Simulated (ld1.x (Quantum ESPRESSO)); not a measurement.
# Building the ultrasoft potential for terbium (PBE, scalar-relativistic).

terbium, ultrasoft, made with ld1.x (Quantum ESPRESSO) 7.5 (PBE, scalar-relativistic). Core [Kr] 4d10, reference 4f9 5s2 5p6 5d0 6s2 6p0. Waves: 5s (bound): rcut 2.10, rcutus 2.45 bohr; 6s (bound): rcut 2.10, rcutus 2.45 bohr; 5p (bound): rcut 2.10, rcutus 2.55 bohr; 6p (bound, empty): rcut 2.10, rcutus 2.55 bohr; 5d (bound, empty): rcut 1.70, rcutus 2.30 bohr; 5d channel at 4.45 Ry: rcut 1.70, rcutus 2.30 bohr; 4f (bound): rcut 0.55, rcutus 0.65 bohr; 4f channel at 0.3 Ry: rcut 0.55, rcutus 0.65 bohr. Local part: all-electron potential smoothed inside 1.90 bohr (lloc = -2). Core correction: none. Augmentation charge: PSQ, inside the norm-conserving radii.

All-electron outer shells of the reference configuration (PBE, scalar-relativistic, ld1.x):

```tsv
shell	level (eV)	outermost node (bohr)	outermost maximum (bohr)
4p	-280.37	0.28	0.53
4d	-146.92	0.26	0.55
5s	-47.48	0.64	1.18
5p	-24.83	0.69	1.35
6s	-3.70	1.60	3.54
4f	-3.03	–	0.56
5d	-1.30	0.78	2.12
6p	-1.17	1.96	4.83
```

Q: Does this generation succeed?

A: No. ld1.x (Quantum ESPRESSO) 7.5 stopped with "find_q: too many iterations": no Bessel wave vectors were found that match the logarithmic derivative at the chosen radius.

Time and hardware: the run behind this lasted 0.19 s of wall time on one thread (processor not recorded).
